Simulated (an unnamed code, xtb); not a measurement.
One start, two levels: SnF3Cl, start shape: square pyramidal with the centre at the apex.

```xyz
5

Sn     0.2146     0.3876     0.5230
Cl    -0.2032     1.3007    -1.5925
F     -1.6731     0.1578     0.4201
F      0.0570    -1.4093     1.1336
F      1.6049    -0.4369    -0.4840
```
Charge 0, spin multiplicity 1.

With GFN2-xTB as run in xtb the first stationary point (minimum) lies 151.3 kJ/mol below the start; the intended bonds are there, in a shape that is tetrahedral; point group C3v.

Q: What does PBE0-D3(BJ)/def2-TZVP with def2 ECPs, restricted as run in the unnamed code give from the same start?

A: The same connectivity: the first stationary point (minimum) lies 341.3 kJ/mol below the start; the intended bonds are there, in a shape that is tetrahedral; point group C3v.
Bond lengths (Å): Sn1–Cl2 2.262, Sn1–F3 1.882, Sn1–F4 1.882, Sn1–F5 1.882; angles (°): Cl2–Sn1–F3 111.7, Cl2–Sn1–F4 111.7, Cl2–Sn1–F5 111.7, F3–Sn1–F4 107.2, F3–Sn1–F5 107.2, F4–Sn1–F5 107.2.  Bonds are judged by distance (1.2 times the sum of covalent radii, 1.32 for bridging hydrogen, 1.5 where pieces are held stiffly; atoms across a flat four-ring of two O, N, S or halogen bridges, and doubly bridged s-block atoms, are not joined).
